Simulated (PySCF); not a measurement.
Atom-mapped SMILES (the numbers label the heavy atoms): `[cH:1]1[cH:2][cH:3][cH:4][cH+:5][cH:6][cH:7]1`; H(Xn) means a hydrogen on atom n.

Geometry: GFN2-xTB; GIAO absolute shieldings from PySCF 2.14.0 with density-fitted response routines, gas phase, non-relativistic, averaged over equivalent atoms.

At PBE0/pcSseg-1 (154 basis functions, 12 s wall time on 1 thread of an x86-64 server CPU, shared host):
```
                                    atoms  σ (ppm)
                     C1/C2/C3/C4/C5/C6/C7     24.1
H(C1)/H(C2)/H(C3)/H(C4)/H(C5)/H(C6)/H(C7)    22.07
```

Task: Predict the values at PBE0/def2-TZVP on the same geometry.

Result: 
```json
{"atoms": "C1/C2/C3/C4/C5/C6/C7", "σ at PBE0/def2-TZVP": "26.7", "change": "+2.6"}
{"atoms": "H(C1)/H(C2)/H(C3)/H(C4)/H(C5)/H(C6)/H(C7)", "σ at PBE0/def2-TZVP": "22.22", "change": "+0.15"}
```

The largest change is at C1/C2/C3/C4/C5/C6/C7 (aromatic CH). Cost: 259 basis functions, 35 s wall time on 1 thread of an Arm Neoverse V1, shared host.
